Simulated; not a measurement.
All-electron atom: Po4+ in [Xe] 4f14 5d10 6s1.5 5f0.5 (fractional occupations, a model configuration). Calculated with a radial shooting solver on a logarithmic mesh with Libxc functionals: scalar-relativistic Kohn-Sham, exchange-only r2SCAN, spin-polarised, spherical densities, finite nucleus; open shells are filled with parallel spins first (spin-orbit coupling, left out, can overturn this in heavy ions); meta-GGA in the generalised Kohn-Sham scheme; Fermi nuclear charge, rms radius 5.5628 fm.

Normalised radial functions P(r) = r R(r), r in bohr:

```
   r/bohr * 5p down, o 6s down (the largest magnitude, 1.23, reaches the edge; | marks zero, & curves that meet)
 0.003239                             * o
  0.00511                             |*o
 0.008062                             | &
  0.01282                             |o  *
  0.02023                            o|     *
  0.03217                          o  |      *
  0.05076                          o  |    *
  0.08073                         *   |o
   0.1274                   *         |    o
    0.201                           o | *
   0.3196                       o     |              *
   0.5043                        *    |     o
    0.802  *                          |      o
    1.265             *  o            |
    2.012           o              *  |
    3.175                       o     *
     5.01                             &
    7.968                             &
```

5p down: eigenvalue -149.65 eV, 3 radial nodes at r = 0.0672, 0.193, 0.467 bohr, <r> = 0.921 bohr, 90 % of the charge inside 1.32 bohr. 6s down: eigenvalue -52.451 eV, 5 radial nodes at r = 0.0180, 0.0727, 0.187, 0.418, 0.954 bohr, <r> = 1.88 bohr, 90 % of the charge inside 2.67 bohr.

Time and hardware: the calculation behind this took 0.35 s on one thread (processor not recorded).
